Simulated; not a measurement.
Reactions of C₂H₆BBrO (`OBCCBr`).

Isolated molecules relaxed with PBE0-D4/def2-TZVP; ΔE leaves out vibrations. CCSD(T)/CBS is the MP2 limit (def2-TZVPP, def2-QZVPP) plus CCSD(T) − MP2 in def2-TZVPP, frozen cores. This one scheme is used for every species. For Br, Ge outer-core shells are correlated without core-valence functions, which leaves a few kJ/mol of doubt a bond. Scalar relativity is left out up to krypton. One conformer a species, not always the lowest.

(1) Order these by ΔE at CCSD(T)/CBS, lowest first. (Estimate.)
A. `OBCCBr` + H–F → `OBF` + `CCBr`
B. `OBCCBr` + `O[SiH](F)[SiH3]` → `OB[SiH](O)F` + `[SiH3]CCBr`
C. `OBCCBr` + `[AlH2][N]([SiH3])[SiH3]` → `OBN([SiH3])[SiH3]` + `[AlH2][CH2]CBr`
D. `OBCCBr` + `CSC=N` → `CSC(=N)BO` + `CCBr`
E. `OBCCBr` + GeH₄ → `[GeH3][CH2]CBr` + `BO`
F. `OBCCBr` + `[NH2][AlH2]` → `OB[NH][AlH2]` + `CCBr`
G. `OBCCBr` + H₂S → `OBS` + `CCBr`

Largest T1 diagnostic: 0.015, for `CSC(=N)BO`.

## Answers

(1) A (-1.50 eV), F (-1.02 eV), G (-0.70 eV), D (-0.10 eV), C (+0.10 eV), E (+0.22 eV), B (+0.34 eV).

Wall times of runs on species here (2 to 13 atoms): PBE0-D4/def2-TZVPP single point (19 runs), 0.15 to 7 s each; PBE0-D4/def2-TZVP vibrational analysis (15 runs), 1.2 s to 5 min each. They ran on 2 to 4 threads of various AMD EPYC, Arm Neoverse and Intel Xeon processors (where recorded). Some hosts were shared, and the program was a development build.
